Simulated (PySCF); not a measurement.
Species: 4-butylpyridine, C9H13N.
Atom-mapped SMILES: `[CH3:1][CH2:2][CH2:3][CH2:4][c:5]1[cH:6][cH:7][n:8][cH:9][cH:10]1` (hydrogens: H11, H12, H13 on C1; H14, H15 on C2; H16, H17 on C3; H18, H19 on C4; H20 on C6; H21 on C7; H22 on C9; H23 on C10)

Cartesian coordinates in Å at the PBE0-D3(BJ)/def2-SVP level; atoms count from 1:
```
atom  x, y, z in Å
C1    -3.579    0.515   -0.423
C2    -2.548   -0.071    0.529
C3    -1.117    0.107    0.044
C4    -0.076   -0.482    0.997
C5     1.327   -0.298    0.494
C6     1.933   -1.239   -0.343
C7     3.217   -0.995   -0.828
N8     3.919    0.098   -0.541
C9     3.346    0.995    0.257
C10    2.069    0.849    0.794
H11   -4.604    0.371   -0.049
H12   -3.519    0.043   -1.417
H13   -3.424    1.596   -0.563
H14   -2.749   -1.147    0.679
H15   -2.654    0.394    1.525
H16   -0.904    1.181   -0.103
H17   -0.999   -0.359   -0.950
H18   -0.179   -0.008    1.987
H19   -0.279   -1.556    1.139
H20    1.410   -2.160   -0.615
H21    3.702   -1.729   -1.483
H22    3.937    1.890    0.489
H23    1.656    1.623    1.446
```

Method: PySCF, PBE0-D3(BJ)/def2-SVP geometry optimisation, gas phase.

Take the most abundant isotopes and a rigid rotor. The values belong to one conformer with, in the numbering `[CH3:1][CH2:2][CH2:3][CH2:4][c:5]1[cH:6][cH:7][n:8][cH:9][cH:10]1`, C1–C2–C3–C4 180°, C2–C3–C4–C5 180°, C3–C4–C5–C6 -89°.

**Question.** What are A, B and C (cm⁻¹)?

**Answer.** Ia = 134.51, Ib = 907.09, Ic = 950.94 u·Å²; 505379 MHz·u·Å²/I gives 3757, 557.1 and 531.4 MHz, that is A = 0.12533, B = 0.01858, C = 0.01773 cm⁻¹.

**Question.** Classify the top.

**Answer.** A near-prolate asymmetric top; Ray's κ = -0.984.

**Question.** What does the inertial defect say?

**Answer.** Not planar: Δ = Ic − Ia − Ib = -90.65 u·Å². For a rigid frame Δ = −2 Σ m c², so Σ m c² = 45.33 u·Å² lies off the ab plane: 13.89 from hydrogen and 31.44 from heavier atoms. The atom farthest from that plane is 1.62 Å away.

**Question.** Give the other two planar moments, Paa and Pbb, and the rms extents of the mass along the axes.

**Answer.** Paa = Σ m a² = (Ib + Ic − Ia)/2 = 861.76 and Pbb = Σ m b² = (Ia + Ic − Ib)/2 = 89.18 u·Å². With the mass M = 135.10 u, the rms extents √(P/M) along a, b and c are 2.53, 0.81, 0.58 Å.

**Question.** Where do the levels up to J = 3 lie, in cm⁻¹?

**Answer.** Above 0(0,0):
J = 1: 1(0,1) 0.0363, 1(1,1) 0.1431, 1(1,0) 0.1439
J = 2: 2(0,2) 0.1089, 2(1,2) 0.2148, 2(1,1) 0.2174, 2(2,1) 0.5376, 2(2,0) 0.5376
J = 3: 3(0,3) 0.2178, 3(1,3) 0.3225, 3(1,2) 0.3276, 3(2,2) 0.6466, 3(2,1) 0.6466, 3(3,1) 1.1824, 3(3,0) 1.1824
Those of J = 1 are B + C, A + C and A + B.

**Question.** Which types of transition are allowed, and where do some lines up to J = 4 fall?

**Answer.** The dipole components are |μa| = 2.71 D, |μb| = 0.00 D, |μc| = 0.80 D; the mirror of this Cs structure is the ac plane, so μb vanishes by symmetry and there are no b-type lines. Intensities carry the squares of the components, which stand as 1.00 : 0.09 (a : c). Some lines, for components of 0.1 D or more:

```
type  branch         J(Ka,Kc)    MHz  lower level (cm⁻¹)
   c       Q  4(1,4) ← 4(0,4)   3086               0.363
   c       Q  3(1,3) ← 3(0,3)   3137               0.218
   c       Q  1(1,1) ← 1(0,1)   3200               0.036
   a       R  3(2,2) ← 2(2,1)   3266               0.538
   a       R  3(2,1) ← 2(2,0)   3266               0.538
   a       R  3(1,2) ← 2(1,1)   3304               0.217
   a       R  4(1,4) ← 3(1,3)   4303               0.322
   c       R  1(1,0) ← 0(0,0)   4314               0.000
   a       R  4(2,3) ← 3(2,2)   4354               0.647
   a       R  4(2,2) ← 3(2,1)   4356               0.647
   c       R  3(1,2) ← 2(0,2)   6556               0.109
   c       R  4(1,3) ← 3(0,3)   7696               0.218
   c       Q  3(2,2) ← 3(1,2)   9562               0.328
   c       R  2(2,1) ← 1(1,1)  11829               0.143
   c       R  3(2,1) ← 2(1,1)  12867               0.217
   c       R  4(2,2) ← 3(1,2)  13918               0.328
   c       Q  4(3,2) ← 4(2,2)  16063               0.792
   c       Q  3(3,1) ← 3(2,1)  16064               0.647
   c       R  3(3,0) ← 2(2,0)  19330               0.538
   c       R  4(3,2) ← 3(2,2)  20420               0.647
   c       Q  4(4,1) ← 4(3,1)  22490               1.328
   c       R  4(4,0) ← 3(3,0)  26845               1.182
   c       R  4(4,1) ← 3(3,1)  26845               1.182
```

**Question.** Estimate the classical rotational partition function at 50 K, 100 K and 298.15 K.

**Answer.** Point group Cs, symmetry number σ = 1; q = (√π/σ)·√((kT/h)³/(ABC)), k/h = 20836.6 MHz/K: 56500 at 50 K, 160000 at 100 K, 823000 at 298.15 K.

Whether it is a minimum is left open (no frequencies). Zero-point vibration and centrifugal distortion are left out. A rigid rotor knows nothing of internal rotation, which can split or shift real lines. Quadrupole hyperfine structure (14N) is left out.

Timing: the PBE0-D3(BJ)/def2-SVP geometry optimisation behind this (23 atoms in its input) took 2.5 min of wall time on one thread (processor not recorded).
